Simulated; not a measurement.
Reactions of H4INSSi (`N[SiH](S)I`).

Program: an electronic-structure code. Geometries: PBE0-D4/def2-TZVP. ΔE: electronic, gas phase. CCSD(T)/CBS adds triple-zeta CCSD(T) − MP2 to the extrapolated MP2 energy (def2 sets, frozen cores). This one scheme is used for every species. Functionals use def2-TZVPP. Elements past krypton have def2 core potentials. For I outer-core shells are correlated without core-valence functions, which leaves a few kJ/mol of doubt a bond. Scalar relativity is left out up to krypton. Each species was taken in one conformer, which may not be the lowest.

```json
{"reaction": "`N[SiH](S)I` + HCl → `N[SiH](S)Cl` + HI", "r2SCAN-D4 (kJ/mol)": "-16", "CCSD(T)/CBS(def2) (kJ/mol)": "-12"}
{"reaction": "`N[SiH](S)I` + H–F → `N[SiH](F)S` + HI", "r2SCAN-D4 (kJ/mol)": "-64", "CCSD(T)/CBS(def2) (kJ/mol)": "-56"}
{"reaction": "`N[SiH](S)I` + H₂O → `N[SiH](O)S` + HI", "r2SCAN-D4 (kJ/mol)": "-14", "CCSD(T)/CBS(def2) (kJ/mol)": "-8"}
{"reaction": "`N[SiH](S)I` + H₂O → `O[SiH](S)I` + NH₃", "r2SCAN-D4 (kJ/mol)": "-39", "CCSD(T)/CBS(def2) (kJ/mol)": "-35"}
{"reaction": "`N[SiH](S)I` + CH₄ → `C[SiH](N)I` + H₂S", "r2SCAN-D4 (kJ/mol)": "65", "CCSD(T)/CBS(def2) (kJ/mol)": "61"}
{"reaction": "`N[SiH](S)I` + `CCl` → `N[SiH](S)CCl` + HI", "r2SCAN-D4 (kJ/mol)": "94", "CCSD(T)/CBS(def2) (kJ/mol)": "94"}
{"reaction": "`N[SiH](S)I` + CH₃OH → `CO[SiH](N)S` + HI", "r2SCAN-D4 (kJ/mol)": "-16", "CCSD(T)/CBS(def2) (kJ/mol)": "-14"}
{"reaction": "`N[SiH](S)I` + `CCCF` → `N[SiH2]I` + `FCCCS`", "r2SCAN-D4 (kJ/mol)": "118", "CCSD(T)/CBS(def2) (kJ/mol)": "115"}
{"reaction": "`N[SiH](S)I` + `C[CH](C)[Zn][F]` → `C[SiH](N)I` + `C[CH](S)[Zn][F]`", "r2SCAN-D4 (kJ/mol)": "60", "CCSD(T)/CBS(def2) (kJ/mol)": "59"}
```

Largest T1 diagnostic: 0.015, for `C[CH](S)[Zn][F]`.

Wall-clock times of runs on species here (2 to 12 atoms): PBE0-D4/def2-TZVPP single point (22 runs), 0.15 to 12 s each on 2 to 8 threads; r2SCAN-D4/def2-TZVPP single point (22 runs), 0.45 to 11 s each on 2 to 8 threads; CCSD(T)/def2-TZVPP single point (20 runs), 0.25 s to 3 min each on 2 to 4 threads; PBE0-D4/def2-TZVP vibrational analysis (20 runs), 0.8 s to 2.9 min each on 2 to 8 threads. They ran on various AMD EPYC, Arm Neoverse and Intel Xeon processors (where recorded). Some hosts were shared, so the times are rough. The program was a development build.
